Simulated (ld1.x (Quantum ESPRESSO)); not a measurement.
## Tm: TM pseudisation with PBEsol, fully relativistic reference atom.

```
Element                 : thulium
Generator               : ld1.x (Quantum ESPRESSO) 7.5
Type                    : norm-conserving Troullier–Martins (Kleinman–Bylander form)
Functional              : PBEsol
Relativity              : fully relativistic
Frozen core             : [Kr] 4d10
Valence charge          : 23
Reference configuration : 4f13 5s2 5p6 5d0 6s1 6p0 (charge +1)
Partial waves           : 5s (bound): rc 1.45 bohr; 5p (bound): rc 2.15 bohr; 4f (bound): rc 1.20 bohr; 5d (bound, empty): rc 2.90 bohr
Local potential         : the d channel
Core correction         : none
```

Open shells are filled in proportion to 2j + 1 (rel_dist='average').

Occupied shells without a wave of their own: 6s. They enter only through the test configuration that unscreens the potential.

Problem. Does the generator finish with these settings?

Solution. No. ld1.x (Quantum ESPRESSO) 7.5 stopped with "run_pseudo: Errors in PS-KS equation": the pseudo-atom solver did not find the valence states with the expected number of nodes, which is the usual sign of a ghost state. Before that it printed "Warning: n=2, l=0 expected 1 nodes, found 2".

Run time: the calculation behind this lasted 0.91 s of wall time on one thread (processor not recorded).
